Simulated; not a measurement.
`CCB(N)Br` + HBr → `NB(Br)Br` + `CC` at 500 K and 1 bar (ligand exchange at a B–C bond).

Program: an electronic-structure code. Geometries: PBE0-D4/def2-TZVP. ΔE: electronic, gas phase. CCSD(T)/CBS adds triple-zeta CCSD(T) − MP2 to the extrapolated MP2 energy (def2 sets, frozen cores). This one scheme is used for every species. For Br outer-core shells are correlated without core-valence functions, which leaves a few kJ/mol of doubt a bond. Scalar relativity is left out up to krypton. Each species was taken in one conformer, which may not be the lowest.

| species | CCSD(T)/CBS energy (Eh) | H − E (kJ/mol) | S (J/(mol·K)) |
| --- | --- | --- | --- |
| `CCB(N)Br` | -2733.23996 | 304.0 | 415.0 |
| HBr | -2573.91920 | 30.5 | 213.7 |
| `NB(Br)Br` | -5227.46516 | 119.3 | 360.3 |
| `CC` | -79.71954 | 220.5 | 259.9 |

H − E and S are ideal-gas, rigid-rotor, harmonic terms from PBE0-D4/def2-TZVP, for one conformer and one mirror image of each species. 1 Eh = 2625.50 kJ/mol, R = 8.31446 J/(mol·K).

Problem. By hand: ΔE, ΔH, ΔS and ΔG.

Solution. ΔE = (-5227.46516) + (-79.71954) − (-2733.23996) − (-2573.91920) = -0.02554 Eh = -67.1 kJ/mol. Δ(H − E) = 119.3 + 220.5 − 304.0 − 30.5 = 5.3, so ΔH = -61.8 kJ/mol. ΔS = 360.3 + 259.9 − 415.0 − 213.7 = -8.5 J/(mol·K). ΔG = -61.8 − 500 × (-8.5)/1000 = -57.5 kJ/mol.

Problem. By hand: the equilibrium constant, and the temperature at which ΔG would vanish if ΔH and ΔS stayed fixed.

Solution. log₁₀ K = −ΔG/(RT ln 10) = 6.0. ΔG = 0 at ΔH/ΔS = 7271 K, far beyond where these terms or the molecules hold.

The number of gas molecules stays the same, so ΔS is small and ΔH decides. A doubt of 5 kJ/mol in ΔE shifts log₁₀ K by 0.5 here. Other conformers and mirror images would add mixing entropy, several J/(mol·K) or more a flexible species. Modes under 60 cm⁻¹, often nearly free rotors, make the harmonic entropy too high. These are equilibria of isolated gas molecules and say nothing of rates. Largest T1 diagnostic: 0.009 (customary marks: 0.02 for closed shells, 0.045 for open ones).

Wall times of runs on species here (2 to 12 atoms): PBE0-D4/def2-TZVP relaxation (4 runs), 2.5 to 35 s each; PBE0-D4/def2-TZVP vibrational analysis (4 runs), 3.5 s to 2.9 min each. They ran on 2 to 4 threads of various AMD EPYC, Arm Neoverse and Intel Xeon processors (where recorded). Some hosts were shared with other jobs. The program was a development build.
